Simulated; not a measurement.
Reactions of `[CH3][GeH]([CH3])[SiH3]`.

Program: an electronic-structure code. Geometries: PBE0-D4/def2-TZVP. ΔE: electronic, gas phase. CCSD(T)/CBS is the MP2 limit (def2-TZVPP, def2-QZVPP) plus CCSD(T) − MP2 in def2-TZVPP, frozen cores. This one scheme is used for every species. Functionals use def2-TZVPP. No spin–orbit coupling; open shells (•) take unrestricted orbitals. def2 core potentials past Kr. For Ge, In, Mg outer-core shells are correlated without core-valence functions, which leaves a few kJ/mol of doubt a bond. Scalar relativity is left out up to krypton. Each species was taken in one conformer, which may not be the lowest.

```json
{"reaction": "`[CH3][GeH]([CH3])[SiH3]` → `C[SiH](C)[GeH3]`", "CCSD(T)/CBS(def2) (kcal/mol)": "?"}
{"reaction": "`[CH3][GeH]([CH3])[SiH3]` + HCl → `[CH3][GeH]([CH3])[Cl]` + SiH₄", "CCSD(T)/CBS(def2) (kcal/mol)": "?"}
{"reaction": "`[CH3][GeH]([CH3])[SiH3]` + `C[S][Mg][OH]` → `C[S][Mg][O][SiH3]` + `[CH3][GeH2][CH3]`", "CCSD(T)/CBS(def2) (kcal/mol)": "-25.8"}
{"reaction": "`[CH3][GeH]([CH3])[SiH3]` → `[CH3][GeH][CH3]`• + `[SiH3]`•", "CCSD(T)/CBS(def2) (kcal/mol)": "78.2"}
{"reaction": "`[CH3][GeH]([CH3])[SiH3]` + `[CH3][InH][PH2]` → `[CH3][GeH]([SiH3])[PH2]` + `[CH3][InH][CH3]`", "CCSD(T)/CBS(def2) (kcal/mol)": "8.6"}
{"reaction": "`[CH3][GeH]([CH3])[SiH3]` + PH₃ → `[CH3][GeH]([SiH3])[PH2]` + CH₄", "CCSD(T)/CBS(def2) (kcal/mol)": "-11.7"}
{"reaction": "`[CH3][GeH]([CH3])[SiH3]` + `[OH][Al]([OH])[Cl]` → `[OH][Al]([Cl])[O][SiH3]` + `[CH3][GeH2][CH3]`", "CCSD(T)/CBS(def2) (kcal/mol)": "?"}
{"reaction": "`[CH3][GeH]([CH3])[SiH3]` + `C[O][Al]([OH])[F]` → `C[O][Al]([F])[O][SiH3]` + `[CH3][GeH2][CH3]`", "CCSD(T)/CBS(def2) (kcal/mol)": "-21.9"}
{"reaction": "`[CH3][GeH]([CH3])[SiH3]` + H–F → `[CH3][GeH]([F])[SiH3]` + CH₄", "CCSD(T)/CBS(def2) (kcal/mol)": "-17.8"}
{"reaction": "`[CH3][GeH]([CH3])[SiH3]` → `[CH3]`• + `[CH3][GeH][SiH3]`•", "CCSD(T)/CBS(def2) (kcal/mol)": "82.5"}
```

**Question.** Fill in the missing values. (Estimate.)

**Answer.** The program gave: `[CH3][GeH]([CH3])[SiH3]` → `C[SiH](C)[GeH3]`: -5.5 kcal/mol; `[CH3][GeH]([CH3])[SiH3]` + HCl → `[CH3][GeH]([CH3])[Cl]` + SiH₄: -17.8 kcal/mol; `[CH3][GeH]([CH3])[SiH3]` + `[OH][Al]([OH])[Cl]` → `[OH][Al]([Cl])[O][SiH3]` + `[CH3][GeH2][CH3]`: -21.9 kcal/mol.

Largest T1 diagnostic: 0.015, for `[SiH3]`•.

Wall-clock times of runs on species here (2 to 14 atoms): PBE0-D4/def2-TZVPP single point (23 runs), 0.15 to 6 s each on 2 to 4 threads, plus one NVIDIA H100 GPU for 3 of the runs; CCSD(T)/def2-QZVPP single point (10 runs), 0.75 to 27 s each on 2 threads, plus one NVIDIA H100 GPU for 3 of the runs; PBE0-D4/def2-TZVP relaxation (23 runs), 0.65 to 61 s each on 2 to 4 threads, plus one NVIDIA H100 GPU for 4 of the runs; PBE0-D4/def2-TZVP vibrational analysis (19 runs), 1.2 s to 4.2 min each on 2 to 4 threads, plus one NVIDIA H100 GPU for one of the runs. They ran on various AMD EPYC, Arm Neoverse and Intel Xeon processors (where recorded). Some hosts and some GPUs were shared with other jobs. The program was a development build.
